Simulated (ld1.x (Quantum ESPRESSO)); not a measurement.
**What one change does to a pseudopotential (polonium, TM)**

ld1.x (Quantum ESPRESSO) 7.5 input, shortened:

```
&input
   title='Po', zed=84., rel=1, dft='PBE', iswitch=3,
   config='[Xe] 4f14 5d10 6s2 6p4'
 /
 &inputp
   pseudotype=2, tm=.true., lloc=-1, rcloc=1.45,
   nlcc=.false.
 /
2
6S  1  0   2.00   0.00  1.60  1.60  0.0
6P  2  1   4.00   0.00  1.80  1.80  0.0
 &test
   configts(1)='6s2 6p4'
 /
```

Change: wave 6s (bound): rc 1.60 bohr becomes 6s (bound): rc 2.04 bohr.

Cutoffs: the cutoffs (Ry, on a coarse ladder) from which the occupation-weighted sum of valence levels, in a spherical-Bessel basis at the reference potential, stays within 10 and 1 mRy of its value at 400 Ry; they do not see the model core or the augmentation charge, which bear on the density cutoff. Errors are all-electron minus pseudo energies relative to the spin-unpolarised reference configuration.

Task: Predict the effect on cutoff, ghosts and configuration errors.

Result: The potential gets softer (50 Ry and 100 Ry → 35 Ry and 70 Ry); both files keep a bound ghost (d, p, s); of the 7 tests that both files solve, the error grows in 2 and shrinks in 2 by more than 15 % and 0.3 meV (median size 13.5 → 13.1 meV). A larger radius leaves more room for a smooth pseudo-wave, so fewer plane waves are needed.

```csv
quantity,base,changed
"cutoff, loose",50 Ry,35 Ry
"cutoff, tight",100 Ry,70 Ry
loose cutoff by channel (10 mRy a level),"s 30 Ry, p 30 Ry","s 21 Ry, p 30 Ry"
bound ghosts,"s, p, d","s, p, d"
"error for 6s2 6p3, meV [ΔE 9.21 eV]",-8.9,-7.7
"error for 6s2 6p2, meV [ΔE 26.20 eV]",-36,-30
"error for 6s2 6p1, meV [ΔE 51.71 eV]",-67,-53
"error for 6s0 6p6, meV [ΔE 23.23 eV]",+61,+80
"error for 6s2 6p3.5, meV [ΔE 3.69 eV]",-2.5,-2.3
"error for 6s1 6p4, meV [ΔE 21.36 eV]",-13,-12
"error for 6s1 6p5, meV [ΔE 11.46 eV]",+10,+13
```

 A true bound ghost makes a file unfit for plane-wave use even where its test errors are small: the radial tests pick states by their node count and pass the ghost by.

Timing: of two timed runs behind this, the shorter took 1.9 s of wall time and the longer 2 s, on one thread (processor not recorded).
